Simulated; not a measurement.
Ionisation ladder of holmium, from Ho44+ to Ho65+. Each ion is in the ground configuration listed by NIST, and IE = E(next ion) - E(this ion). All-electron calculation, Dirac Kohn-Sham, exchange-only PBE, spin-unpolarised, spherical densities, finite nucleus; open shells fill j = l - 1/2 first; Fermi nuclear charge, rms radius 5.2022 fm. Program: a radial shooting solver on a logarithmic mesh with Libxc functionals.

species,configuration,E (hartree),"IE, Delta-SCF (eV)",-e(HOMO) (eV),HOMO,<r> HOMO (bohr),"IE, NIST (eV)",kind,error (eV)
Ho44+,[Ar] 3d5,-11080.2708,3591.5,3532.3,3d5/2,0.194,3592,theory,-0.5
Ho45+,[Ar] 3d4,-10948.2865,3759.4,3698.5,3d3/2,0.189,3760,theory,-0.6
Ho46+,[Ar] 3d3,-10810.1314,3882.1,3820.5,3d3/2,0.187,3880,theory,+2.1
Ho47+,[Ar] 3d2,-10667.4665,4006.2,3943.9,3d3/2,0.186,4009,theory,-2.8
Ho48+,[Ar] 3d1,-10520.2413,4131.6,4068.7,3d3/2,0.184,4131,theory,+0.6
Ho49+,[Ar],-10368.4070,4475.1,4420.5,3p3/2,0.212,4469,theory,+6.1
Ho50+,[Ne] 3s2 3p5,-10203.9492,4584.7,4529.8,3p3/2,0.211,4576,theory,+8.7
Ho51+,[Ne] 3s2 3p4,-10035.4652,4694.7,4639.6,3p3/2,0.210,4693,theory,+1.7
Ho52+,[Ne] 3s2 3p3,-9862.9374,4805.1,4749.9,3p3/2,0.208,4802,theory,+3.1
Ho53+,[Ne] 3s2 3p2,-9686.3525,5149.4,5091.0,3p1/2,0.197,5135,theory,+14.4
Ho54+,[Ne] 3s2 3p1,-9497.1173,5266.0,5207.7,3p1/2,0.196,5258,theory,+8.0
Ho55+,[Ne] 3s2,-9303.5938,5513.8,5459.7,3s1/2,0.207,5494,theory,+19.8
Ho56+,[Ne] 3s1,-9100.9657,5622.3,5567.9,3s1/2,0.206,5611,theory,+11.3
Ho57+,[Ne],-8894.3487,12518.0,12368.8,2p3/2,0.0783,12495,theory,+23.0
Ho58+,[He] 2s2 2p5,-8434.3209,12817.8,12667.6,2p3/2,0.0778,12790,theory,+27.8
Ho59+,[He] 2s2 2p4,-7963.2766,13119.3,12968.3,2p3/2,0.0773,13116,theory,+3.3
Ho60+,[He] 2s2 2p3,-7481.1521,13422.1,13270.5,2p3/2,0.0768,13417,theory,+5.1
Ho61+,[He] 2s2 2p2,-6987.8979,14684.7,14518.1,2p1/2,0.0697,14639,theory,+45.7
Ho62+,[He] 2s2 2p1,-6448.2453,15018.1,14851.4,2p1/2,0.0692,14998,theory,+20.1
Ho63+,[He] 2s2,-5896.3412,15500.6,15367.2,2s1/2,0.0834,15448,theory,+52.6
Ho64+,[He] 2s1,-5326.7065,15760.7,15632.6,2s1/2,0.0831,15745.8,theory,+14.9
Ho65+,[He],-4747.5114,64071,63511,1s1/2,0.0206,63772.4,theory,+298.2

Reference values: NIST Atomic Spectra Database (exp. = measured, semi-emp. = semi-empirical, theory = theoretical value adopted there). The ionisation energy per charge of the ion left behind rises most, in proportion, at Ho65+ ([He]), from 242.47 to 970.77 eV. Spin polarisation and multiplet splitting are left out, so open shells lie too high by an amount that depends on their filling.

Beside tabulated values, note that spin-unpolarised runs miss the spin-polarisation part of the exchange energy of open shells.

Time and hardware: 23 timed runs behind this needed 0.01 to 0.06 s of wall time each (median 0.04 s), on one thread (processor not recorded).
